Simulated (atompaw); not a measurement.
# mendelevium: PAW (atompaw) pseudisation with PBE, scalar-relativistic reference atom.

atompaw 4.2.0.5 input, output lines left out:

```
Md 101
GGA-PBE scalarrelativistic loggrid 2001 logderivrange -13 5 451
7 7 6 5 0 0
7 0 1.75
7 1 0
6 2 0
5 3 13
0 0 0
c
c
c
c
c
v
v
c
c
c
c
v
v
c
c
v
v
c
v
3
2.25 2.15 1.75 1.25
n
n
n
y
1.95
n
modrrkj vanderbiltortho sinc
bessel
1.85
2.25
1.70
2.25
1.05
1.00
1.05
2.25
```

All-electron outer shells of the reference configuration (PBE, scalar-relativistic, ld1.x):

```csv
shell,level (eV),outermost node (bohr),outermost maximum (bohr)
5s,-456.90,0.32,0.53
5p,-293.77,0.35,0.60
5d,-143.11,0.37,0.67
6s,-63.63,0.65,1.12
6p,-26.88,0.75,1.38
5f,-7.00,0.36,0.81
7s,-5.41,1.47,3.11
7p,-1.80,1.96,4.76
6d,-1.65,0.89,2.39
```

(1) Does this generation succeed?

Results:

(1) No. atompaw 4.2.0.5 stopped with "atompaw: The overlap operator has at least one negative eigenvalue!": the overlap operator built from these waves and projectors is not positive definite.

The atompaw run behind this lasted 13 s of wall time on one thread (processor not recorded).
